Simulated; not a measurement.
Reactions of C$_{2}$H$_{9}$NOSi (`C[Si](C)(N)O`).

Gas-phase electronic energies from the program, PBE0-D4/def2-TZVP geometries. CCSD(T)/CBS is the MP2 limit (def2-TZVPP, def2-QZVPP) plus CCSD(T) − MP2 in def2-TZVPP, frozen cores. This one scheme is used for every species. Double bonds are as drawn, so ΔE can hold a change between cis and trans. DFT in def2-TZVPP. Each species was taken in one conformer, which may not be the lowest.

```json
{"reaction": "`C[Si](C)(N)O` + `O[Si]F` → `CO[Si]F` + `C[SiH](N)O`", "r2SCAN-D4 (kcal/mol)": "24.2", "MP2/CBS(def2) (kcal/mol)": "26.0", "CCSD(T)/CBS(def2) (kcal/mol)": "24.5"}
{"reaction": "`C[Si](C)(N)O` + `O[SiH](O)[SiH3]` → `CO[SiH](O)[SiH3]` + `C[SiH](N)O`", "r2SCAN-D4 (kcal/mol)": "24.9", "MP2/CBS(def2) (kcal/mol)": "26.4", "CCSD(T)/CBS(def2) (kcal/mol)": "24.9"}
{"reaction": "`C[Si](C)(N)O` + `O/C=C/[SiH3]` → `CO/C=C/[SiH3]` + `C[SiH](N)O`", "r2SCAN-D4 (kcal/mol)": "21.3", "MP2/CBS(def2) (kcal/mol)": "22.1", "CCSD(T)/CBS(def2) (kcal/mol)": "21.1"}
{"reaction": "`C[Si](C)(N)O` + HCl → `C[Si](C)(N)Cl` + H₂O", "r2SCAN-D4 (kcal/mol)": "-2.7", "MP2/CBS(def2) (kcal/mol)": "-4.3", "CCSD(T)/CBS(def2) (kcal/mol)": "-3.0"}
{"reaction": "`C[Si](C)(N)O` + H₂S → `C[Si](N)(O)S` + CH₄", "r2SCAN-D4 (kcal/mol)": "-17.5", "MP2/CBS(def2) (kcal/mol)": "-17.8", "CCSD(T)/CBS(def2) (kcal/mol)": "-16.6"}
{"reaction": "`C[Si](C)(N)O` → `CN([SiH3])CO`", "r2SCAN-D4 (kcal/mol)": "80.4", "MP2/CBS(def2) (kcal/mol)": "83.3", "CCSD(T)/CBS(def2) (kcal/mol)": "80.2"}
{"reaction": "`C[Si](C)(N)O` + `CNCO` → `CN(C)CO` + `C[SiH](N)O`", "r2SCAN-D4 (kcal/mol)": "16.2", "MP2/CBS(def2) (kcal/mol)": "15.8", "CCSD(T)/CBS(def2) (kcal/mol)": "15.6"}
```

Largest T1 diagnostic: 0.015, for `O[Si]F`.

Wall-clock times of runs on species here (2 to 14 atoms): PBE0-D4/def2-TZVPP single point (17 runs), 0.2 to 4.8 s each on 2 to 4 threads, plus one NVIDIA H100 GPU for one of the runs; PBE0-D4/def2-TZVP vibrational analysis (16 runs), 0.8 s to 4.1 min each on 2 to 4 threads, plus one NVIDIA H100 GPU for one of the runs. They ran on various AMD EPYC, Arm Neoverse and Intel Xeon processors (where recorded). Some hosts and some GPUs were shared, so the times are rough. The program was a development build.
